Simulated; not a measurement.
A made-up structure of C2H2BO, doublet:

```json
{"atom": "B1", "x (Å)": "0.0981", "y (Å)": "-2.6117", "z (Å)": "1.1512"}
{"atom": "C2", "x (Å)": "0.3270", "y (Å)": "-1.3358", "z (Å)": "0.4044"}
{"atom": "O3", "x (Å)": "0.6581", "y (Å)": "-0.1630", "z (Å)": "-0.3625"}
{"atom": "C4", "x (Å)": "-0.1666", "y (Å)": "1.0646", "z (Å)": "-0.3849"}
{"atom": "H5", "x (Å)": "0.2648", "y (Å)": "1.9488", "z (Å)": "-1.0842"}
{"atom": "H6", "x (Å)": "-1.1814", "y (Å)": "1.0972", "z (Å)": "0.2761"}
```

It is relaxed with PBE-D4/def2-SVP and then PBE0-D4/def2-TZVP. Atoms count as bonded within 1.22 times the sum of their covalent radii (H–H: 0.88 Å). The end point is not checked to be a true minimum.

**Question.** Does its bonding change? (Judge from chemistry; the calculation decides.)

**Answer.** By the calculation: No: no bond forms or breaks.

Where it ends: The first stage lowers the energy by 1.61 eV in 8 steps. It ends as C₂H₂BO ([B][C][O][CH2]):
B1  (0.087, -2.331, 1.028)
C2  (0.292, -1.193, 0.361)
O3  (0.588, -0.146, -0.324)
C4  (-0.149, 0.950, -0.344)
H5  (0.236, 1.740, -0.968)
H6  (-1.055, 0.979, 0.247)
(Å)

Labels in which every atom is bracketed show which atoms are joined, not bond orders.

For scale, one of the runs: PBE0-D4/def2-TZVP relaxation, 136 basis functions, launched by `dft run in.yaml --threads 2 --pin off --events-out ev --progress --plain --max-ram 4352MiB`. The run took about 59 s on 2 CPU threads of an Arm Neoverse V1 (shared host).
